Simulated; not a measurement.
The numbers below are computed, except where a source is named.
The dysprosium ion Dy5+, 61 electrons, occupied as [Kr] 4d10 4f7.5 5s2 5p5 5f0.5 (fractional occupations, a model configuration). Level of theory: scalar-relativistic Kohn-Sham, AM05, spin-polarised, spherical densities, finite nucleus; open shells are filled with parallel spins first (spin-orbit coupling, left out, can overturn this in heavy ions); Fermi nuclear charge, rms radius 5.2218 fm (a radial shooting solver on a logarithmic mesh with Libxc functionals).

X-ray form factor f0, the Fourier transform of the density (f0(0) = 61):

sin(theta)/lambda (1/angstrom),f0 (electrons)
0.05,60.429
0.1,58.842
0.15,56.516
0.2,53.740
0.25,50.740
0.3,47.694
0.4,41.944
0.5,37.007
0.6,32.878
0.8,26.422
1,21.801
1.25,18.041
1.5,15.644
2,12.100

Timing: the run behind this needed 0.27 s of wall time on one thread (processor not recorded).
